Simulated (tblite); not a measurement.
C₇H₉OP.
Geometry (GFN2-xTB, Å), atoms numbered from 1 in this order:
```xyz
18
C7H9OP angstrom
C      2.714   -0.250   -0.141
O      1.389   -0.716   -0.124
C      0.366    0.181   -0.001
C      0.563    1.544    0.109
P     -0.679    2.744    0.266
C     -2.079    1.735    0.238
C     -2.057    0.359    0.118
C     -0.913   -0.409    0.004
C     -1.004   -1.899   -0.120
H      2.896    0.420   -0.988
H      2.973    0.264    0.791
H      3.335   -1.138   -0.246
H      1.572    1.933    0.099
H     -3.038    2.230    0.322
H     -3.007   -0.163    0.114
H     -0.539   -2.228   -1.048
H     -0.464   -2.376    0.698
H     -2.039   -2.227   -0.103
```

Method: GFN2-xTB as coded in tblite; computed harmonic values from a numerical Hessian at the method's own geometry, unscaled. This tight-binding method is rough: wavenumbers can miss measured ones by several per cent, in bad cases by 10 to 20. One conformer, not necessarily the lowest.

Harmonic wavenumbers (cm⁻¹): 87.0, 106.8, 136.5, 194.7, 218.2, 266.0, 305.8, 358.1, 396.7, 423.1, 468.7, 495.1, 640.7, 683.4, 743.4, 766.6, 798.7, 860.0, 904.9, 958.2, 1013.1, 1030.2, 1039.2, 1122.7, 1142.5, 1159.4, 1185.7, 1228.6, 1283.4, 1347.8, 1401.3, 1404.0, 1421.0, 1465.9, 1466.8, 1473.4, 1485.6, 1500.3, 1561.9, 2927.4, 2941.4, 3006.4, 3024.0, 3024.5, 3036.5, 3046.1, 3052.9, 3065.9.

A = 2056, B = 1248, C = 784.0 MHz; mass 140.039 u (most abundant isotopes); point group Cs, symmetry number 1.

Question: Zero-point energy?

Answer: ½Σν̃ = 30835 cm⁻¹ = 368.87 kJ/mol.

Question: What is S at 200 K and 1 bar for an ideal gas of classical rigid rotors and harmonic oscillators?

Answer: Translation 162.19, rotation 118.28, vibration 61.17: S = 341.6 J/(mol K).

Question: And Cp and H(200 K) − H(0)?

Answer: Cp = 112.40 J/(mol K), of which vibrations give 79.14 (their classical limit is 48 R = 399.1); H(200 K) − H(0) = 14.00 kJ/mol without the zero-point energy, 7.34 from vibrations.

Question: Blend soft modes into free rotors: weight 1/[1 + (100 cm⁻¹/ν̃)⁴] for the oscillator and the rest for a rotor with moment μB/(μ + B), μ = h/(8π²ν), B = 10⁻⁴⁴ kg m². What vibrational entropy results?

Answer: 60.24 J/(mol K) in place of 61.17, which changes −T·S at 200 K by +0.19 kJ/mol.

Question: What must be added to the electronic energy to get the Gibbs energy at 200 K and 1 bar?

Answer: ZPE + [H(200 K) − H(0)] − T·S = 368.87 + 14.00 − 68.33 = 314.54 kJ/mol.

Question: Which modes carry the vibrational entropy at 200 K?

Answer: 87.0 cm⁻¹: 12.35; 106.8 cm⁻¹: 10.71; 136.5 cm⁻¹: 8.79; 194.7 cm⁻¹: 6.16; 218.2 cm⁻¹: 5.37; 266.0 cm⁻¹: 4.08 J/(mol K); the other 42 give 13.71 together.

Hindered rotation and anharmonicity are outside this model. Other conformers, if any are populated, would add a mixing term that is left out.

On one thread, AMD EPYC 9R45 (x86_64) (shared host), this took 0.5 s wall. This covers the Hessian and the dipole derivatives.
